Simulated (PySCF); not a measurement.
Level of theory: ωB97X-D3(BJ)/def2-TZVP // B3LYP-D3(BJ)/def2-TZVP in PySCF.

```python
import json, numpy as np
from pyscf import gto, dft
from fastk import lowrank_exchange
atoms = """
F     -0.742313    -1.062905     0.009310
B      0.042047    -0.004104    -0.000564
F     -0.522843     1.186363     0.007755
H      1.223109    -0.119354    -0.016500
"""
def scf(charge, spin, dm0=None):
    mol = gto.M(atom=atoms, basis='def2-tzvp', ecp={}, charge=charge, spin=spin, verbose=4, max_memory=5040)
    mf = dft.KS(mol, xc='wb97x-d3bj').density_fit(auxbasis="def2-universal-jkfit")
    mf.grids.level = 3
    mf.conv_tol = 1e-8
    mf.max_cycle = 60
    mf.kernel(dm0)
    if not mf.converged:
        mf = mf.newton().run(mf.mo_coeff, mf.mo_occ).undo_soscf()
    return mf
mf = scf(0, 0)
lowrank_exchange(mf)  # same exchange matrices as the stock routine, built faster for response steps
e, occ = np.ravel(mf.mo_energy), np.ravel(mf.mo_occ)
ev = 27.211386245988
occupied, empty = np.sort(e[occ > 0]) * ev, np.sort(e[occ == 0]) * ev
print("highest occupied levels (eV):", np.round(occupied[-6:], 3))
print("lowest empty levels (eV):", np.round(empty[:6], 3))
res = dict(converged=bool(mf.converged), energy=mf.e_tot, dispersion=float(mf.get_dispersion()) if mf.do_disp() else 0.0, nlc=bool(mf.do_nlc()), nao=mf.mol.nao, cycles=mf.cycles,
           occupied=occupied[-8:].tolist(), empty=empty[:8].tolist(), dipole=mf.dip_moment().tolist(), s2=float(mf.spin_square()[0]),
           mulliken=mf.mulliken_pop(verbose=3)[1].tolist(), meta_lowdin=mf.mulliken_meta(verbose=3)[1].tolist())
mf.grids = dft.gen_grid.Grids(mf.mol).set(level=1).build()  # coarser grid for the response steps
for singlet, n in ((True, 6), (False, 3)):
    td = mf.TDA(); td.singlet = singlet; td.nstates = n; td.conv_tol = 1e-4; td.kernel(); td.analyze(verbose=3)
    res["singlets" if singlet else "triplets"] = dict(e=(td.e * ev).tolist(), converged=np.ravel(td.converged).tolist(), f=td.oscillator_strength().tolist() if singlet else None)
dm = mf.make_rdm1()
res["vertical"] = []
for charge, spin in [(1, 1)]:
    ion = scf(charge, spin, np.array([dm / 2, dm / 2]) if dm.ndim == 2 else dm.sum(0))
    res["vertical"].append(dict(charge=charge, spin=spin, energy=ion.e_tot, converged=bool(ion.converged), s2=float(ion.spin_square()[0]), homo=float(np.ravel(ion.mo_energy)[np.ravel(ion.mo_occ) > 0].max() * ev)))
json.dump(res, open("result.json", "w"))
```

Output (fastk is a local helper that only speeds up exchange builds; the second block of atomic charges is the meta-Löwdin one):

```
nuclear repulsion = 61.7074223914288
number of shells = 37
number of NR pGTOs = 146
number of NR cGTOs = 99
basis = def2-tzvp
ecp = {}

******** <class 'pyscf.df.df_jk.DFRKS'> ********
method = DFRKS
initial guess = minao
damping factor = 0
level_shift factor = 0
DIIS = <class 'pyscf.scf.diis.CDIIS'>
diis_start_cycle = 1
diis_space = 8
diis_damp = 0
SCF conv_tol = 1e-08
SCF conv_tol_grad = None
SCF max_cycles = 60
direct_scf = False
XC library pyscf.dft.libxc version 7.1.2
    S. Lehtola, C. Steigemann, M. J. T. Oliveira, and M. A. L. Marques,  SoftwareX 7, 1–5 (2018)
XC functionals = wb97x-d3bj
    N. Mardirossian and M. Head-Gordon,  Phys. Chem. Chem. Phys. 16, 9904–9924 (2014)
radial grids:
    Treutler-Ahlrichs [JCP 102, 346 (1995); DOI:10.1063/1.469408] (M4) radial grids

becke partition: Becke, JCP 88, 2547 (1988); DOI:10.1063/1.454033
grids dens level: 3
symmetrized grids: False
small_rho_cutoff = 0
Initial guess from minao.
tot grids = 52384
******** <class 'pyscf.df.df.DF'> ********
auxbasis = def2-universal-jkfit
Create RSH-DF object <pyscf.df.df.DF object at 0xaa159a74bd0> for omega=0.3
******** <class 'pyscf.df.df.DF'> ********
auxbasis = auxmol.basis = def2-universal-jkfit
Calc dispersion correction with DFTD3.
Parameters: xc=wb97x, version=d3bj, atm=False
init E= -225.529643842594
  HOMO = -0.458190267583525  LUMO = 0.0147232579477894  gap/eV = 12.86863
cycle= 1 E= -225.303084729818  delta_E= 0.227  |g|= 0.646  |ddm|= 1.45
  HOMO = -0.455245761069789  LUMO = 0.052712706941719  gap/eV = 13.82225
cycle= 2 E= -225.309584358164  delta_E= -0.0065  |g|= 0.716  |ddm|= 0.547
  HOMO = -0.505265843808303  LUMO = 0.0596632905175802  gap/eV = 15.37250
cycle= 3 E= -225.376941846649  delta_E= -0.0674  |g|= 0.032  |ddm|= 0.243
  HOMO = -0.496187173386765  LUMO = 0.0689080115641403  gap/eV = 15.37702
cycle= 4 E= -225.37723180184  delta_E= -0.00029  |g|= 0.00956  |ddm|= 0.0353
  HOMO = -0.497484346805468  LUMO = 0.0678213726119097  gap/eV = 15.38275
cycle= 5 E= -225.377260978858  delta_E= -2.92e-05  |g|= 0.00128  |ddm|= 0.0122
  HOMO = -0.497582333682132  LUMO = 0.0677425530192295  gap/eV = 15.38327
cycle= 6 E= -225.37726170694  delta_E= -7.28e-07  |g|= 0.000172  |ddm|= 0.0019
  HOMO = -0.49757293317176  LUMO = 0.0677466710586181  gap/eV = 15.38313
cycle= 7 E= -225.377261727739  delta_E= -2.08e-08  |g|= 2.61e-05  |ddm|= 0.000357
  HOMO = -0.497571646022109  LUMO = 0.0677502929416391  gap/eV = 15.38319
cycle= 8 E= -225.377261728139  delta_E= -4.01e-10  |g|= 4.46e-06  |ddm|= 6.1e-05
  HOMO = -0.4975719329606  LUMO = 0.0677499319786463  gap/eV = 15.38319
Extra cycle  E= -225.377261728151  delta_E= -1.16e-11  |g|= 2.09e-06  |ddm|= 8.6e-06
converged SCF energy = -225.377261728151
highest occupied levels (eV): [-17.951 -17.5   -16.858 -15.335 -14.917 -13.54 ]
lowest empty levels (eV): [1.844 3.012 3.961 4.089 5.609 6.727]
Calc dispersion correction with DFTD3.
Parameters: xc=wb97x, version=d3bj, atm=False
Dipole moment(X, Y, Z, Debye):  0.91876, -0.08966, -0.01238
 ** Mulliken atomic charges  **
charge of    0F =     -0.21843
charge of    1B =      0.43508
charge of    2F =     -0.21845
charge of    3H =      0.00179
 ** Mulliken atomic charges  **
charge of    0F =     -0.28434
charge of    1B =      0.57752
charge of    2F =     -0.28434
charge of    3H =     -0.00884
tot grids = 18256

******** <class 'pyscf.tdscf.rks.TDA'> for <class 'pyscf.df.df_jk.DFRKS'> ********
nstates = 6 singlet
deg_eia_thresh = 1.000e-03
wfnsym = None
conv_tol = 0.0001
eigh lindep = 1e-12
eigh level_shift = 0
eigh max_cycle = 100

Excitation energies (eV)
[ 8.86694518  9.99990213 11.32908187 11.3734971  11.82718492 12.29653041]

** Singlet excitation energies and oscillator strengths **
Excited State   1:      8.86695 eV    139.83 nm  f=0.0594
Excited State   2:      9.99990 eV    123.99 nm  f=0.0000
Excited State   3:     11.32908 eV    109.44 nm  f=0.0523
Excited State   4:     11.37350 eV    109.01 nm  f=0.0188
Excited State   5:     11.82718 eV    104.83 nm  f=0.0123
Excited State   6:     12.29653 eV    100.83 nm  f=0.3326

******** <class 'pyscf.tdscf.rks.TDA'> for <class 'pyscf.df.df_jk.DFRKS'> ********
nstates = 3 triplet
deg_eia_thresh = 1.000e-03
wfnsym = None
conv_tol = 0.0001
eigh lindep = 1e-12
eigh level_shift = 0
eigh max_cycle = 100

Excitation energies (eV)
[7.96487555 9.78092282 9.92762622]

** Triplet excitation energies and oscillator strengths **
Excited State   1:      7.96488 eV    155.66 nm  f=0.0000
Excited State   2:      9.78092 eV    126.76 nm  f=0.0000
Excited State   3:      9.92763 eV    124.89 nm  f=0.0000

nuclear repulsion = 61.7074223914288
number of shells = 37
number of NR pGTOs = 146
number of NR cGTOs = 99
basis = def2-tzvp
ecp = {}

******** <class 'pyscf.df.df_jk.DFUKS'> ********
method = DFUKS
initial guess = minao
damping factor = 0
level_shift factor = 0
DIIS = <class 'pyscf.scf.diis.CDIIS'>
diis_start_cycle = 1
diis_space = 8
diis_damp = 0
SCF conv_tol = 1e-08
SCF conv_tol_grad = None
SCF max_cycles = 60
direct_scf = False
number electrons alpha = 12  beta = 11
XC library pyscf.dft.libxc version 7.1.2
    S. Lehtola, C. Steigemann, M. J. T. Oliveira, and M. A. L. Marques,  SoftwareX 7, 1–5 (2018)
XC functionals = wb97x-d3bj
    N. Mardirossian and M. Head-Gordon,  Phys. Chem. Chem. Phys. 16, 9904–9924 (2014)
radial grids:
    Treutler-Ahlrichs [JCP 102, 346 (1995); DOI:10.1063/1.469408] (M4) radial grids

becke partition: Becke, JCP 88, 2547 (1988); DOI:10.1063/1.454033
grids dens level: 3
symmetrized grids: False
small_rho_cutoff = 0
tot grids = 52384
******** <class 'pyscf.df.df.DF'> ********
auxbasis = def2-universal-jkfit
Create RSH-DF object <pyscf.df.df.DF object at 0xaa11bb360d0> for omega=0.3
******** <class 'pyscf.df.df.DF'> ********
auxbasis = auxmol.basis = def2-universal-jkfit
Calc dispersion correction with DFTD3.
Parameters: xc=wb97x, version=d3bj, atm=False
init E= -225.377261728151
  alpha nocc = 12  HOMO = -0.497571717447308  LUMO = 0.0677500878347352
  beta  nocc = 11  HOMO = -0.548188911066133  LUMO = -0.497571717447308

WARN: HOMO -0.497571717447308 >= LUMO -0.497571717447308

cycle= 1 E= -224.817288662852  delta_E= 0.56  |g|= 0.248  |ddm|= 0.437
  alpha nocc = 12  HOMO = -0.930596038283379  LUMO = -0.278708517018067
  beta  nocc = 11  HOMO = -0.898148525068155  LUMO = -0.620482245554687
  HOMO = -0.898148525068  LUMO = -0.620482245555  gap/eV = 7.55568
cycle= 2 E= -224.847206361457  delta_E= -0.0299  |g|= 0.133  |ddm|= 0.255
  alpha nocc = 12  HOMO = -0.878264266506357  LUMO = -0.240213179593685
  beta  nocc = 11  HOMO = -0.842321091198301  LUMO = -0.568519715050627
  HOMO = -0.842321091198  LUMO = -0.568519715051  gap/eV = 7.45051
cycle= 3 E= -224.850719319496  delta_E= -0.00351  |g|= 0.0496  |ddm|= 0.0561
  alpha nocc = 12  HOMO = -0.886575459670965  LUMO = -0.229364051616926
  beta  nocc = 11  HOMO = -0.846142329249137  LUMO = -0.556639286191029
  HOMO = -0.846142329249  LUMO = -0.556639286191  gap/eV = 7.87778
cycle= 4 E= -224.851506918339  delta_E= -0.000788  |g|= 0.0178  |ddm|= 0.0284
  alpha nocc = 12  HOMO = -0.884026620462933  LUMO = -0.229939031874778
  beta  nocc = 11  HOMO = -0.842233932675967  LUMO = -0.553518144093328
  HOMO = -0.842233932676  LUMO = -0.553518144093  gap/eV = 7.85636
cycle= 5 E= -224.851640670736  delta_E= -0.000134  |g|= 0.00281  |ddm|= 0.0116
  alpha nocc = 12  HOMO = -0.884334928612068  LUMO = -0.230059877688962
  beta  nocc = 11  HOMO = -0.841750593094829  LUMO = -0.553047306839606
  HOMO = -0.841750593095  LUMO = -0.55304730684  gap/eV = 7.85602
cycle= 6 E= -224.851651605216  delta_E= -1.09e-05  |g|= 0.00125  |ddm|= 0.00386
  alpha nocc = 12  HOMO = -0.884863725104304  LUMO = -0.230114463488906
  beta  nocc = 11  HOMO = -0.841878754928882  LUMO = -0.553003384845383
  HOMO = -0.841878754929  LUMO = -0.553003384845  gap/eV = 7.86070
cycle= 7 E= -224.851653566493  delta_E= -1.96e-06  |g|= 0.000388  |ddm|= 0.00154
  alpha nocc = 12  HOMO = -0.88502399564696  LUMO = -0.230101995125189
  beta  nocc = 11  HOMO = -0.841859219074131  LUMO = -0.553001810821026
  HOMO = -0.841859219074  LUMO = -0.553001810821  gap/eV = 7.86021
cycle= 8 E= -224.851653990891  delta_E= -4.24e-07  |g|= 0.000169  |ddm|= 0.000789
  alpha nocc = 12  HOMO = -0.885101694356256  LUMO = -0.23007530043429
  beta  nocc = 11  HOMO = -0.841849293700172  LUMO = -0.552998029437724
  HOMO = -0.8418492937  LUMO = -0.552998029438  gap/eV = 7.86004
cycle= 9 E= -224.851654062578  delta_E= -7.17e-08  |g|= 5.32e-05  |ddm|= 0.000385
  alpha nocc = 12  HOMO = -0.8851170673139  LUMO = -0.230067291003156
  beta  nocc = 11  HOMO = -0.841845250849037  LUMO = -0.552996625340828
  HOMO = -0.841845250849  LUMO = -0.552996625341  gap/eV = 7.85997
cycle= 10 E= -224.851654066913  delta_E= -4.33e-09  |g|= 4e-05  |ddm|= 8.35e-05
  alpha nocc = 12  HOMO = -0.885123422114206  LUMO = -0.23006598030657
  beta  nocc = 11  HOMO = -0.84184669114638  LUMO = -0.552997461426731
  HOMO = -0.841846691146  LUMO = -0.552997461427  gap/eV = 7.85999
Extra cycle  E= -224.851654067094  delta_E= -1.81e-10  |g|= 5.42e-05  |ddm|= 3.67e-05
converged SCF energy = -224.851654067094  <S^2> = 0.75669426  2S+1 = 2.0066831
```

Cost: about 22 core-seconds (a rough figure).
